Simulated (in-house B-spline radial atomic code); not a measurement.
The outermost shell (largest non-relativistic mean radius) with and without relativity; Dirac values are averaged over j. Computed with a radial B-spline atomic code at the basis-set limit: non-relativistic Hartree-Fock and Dirac-Hartree-Fock, averages of the configuration (point nuclei without relativity, finite nuclei with it).

| ion | configuration | outermost shell | radius non-relativistic (bohr) | radius Dirac (bohr) | radius change (%) | level non-relativistic (eV) | level Dirac (eV) | spin-orbit splitting (eV) |
| --- | --- | --- | --- | --- | --- | --- | --- | --- |
| Mg | [Ne] 3s2 | 3s | 3.2529 | 3.248 | -0.15211 | -6.886 | -6.8965 | - |
| Ga | [Ar] 3d10 4s2 4p1 | 4p | 3.4243 | 3.4226 | -0.04723 | -5.674 | -5.6364 | 0.098205 |
| Rb | [Kr] 5s1 | ? | ? | ? | ? | ? | ? | ? |
| I | [Kr] 4d10 5s2 5p5 | 5p | 2.5018 | 2.4782 | -0.942 | -10.971 | -10.959 | 1.139 |
| Lu | [Xe] 4f14 5d1 6s2 | 6s | 4.2588 | 3.9025 | -8.3656 | -5.411 | -6.0544 | - |
| Po | [Xe] 4f14 5d10 6s2 6p4 | 6p | 2.895 | 2.8132 | -2.8241 | -9.053 | -9.1358 | 2.7598 |
| Db | [Rn] 5f14 6d3 7s2 | 7s | 4.2608 | 3.2784 | -23.057 | -5.473 | -8.0771 | - |
| Fl | [Rn] 5f14 6d10 7s2 7p2 | ? | ? | ? | ? | ? | ? | ? |
| Ts | [Rn] 5f14 6d10 7s2 7p5 | 7p | 2.9825 | 2.8222 | -5.3754 | -9.574 | -10.781 | 9.8208 |

Fill in the row of Rb.

outermost shell: 5s; radius non-relativistic (bohr): 5.6319; radius Dirac (bohr): 5.545; radius change (%): -1.5427; level non-relativistic (eV): -3.752; level Dirac (eV): -3.8108.

Fill in the row of Fl.

outermost shell: 7p; radius non-relativistic (bohr): 3.7465; radius Dirac (bohr): 3.552; radius change (%): -5.1924; level non-relativistic (eV): -6.172; level Dirac (eV): -6.5675; spin-orbit splitting (eV): 4.6598.

Cost: 18 timed runs behind this took 0.03 to 3.8 s of wall time each (median 0.63 s), on one thread (processor not recorded).
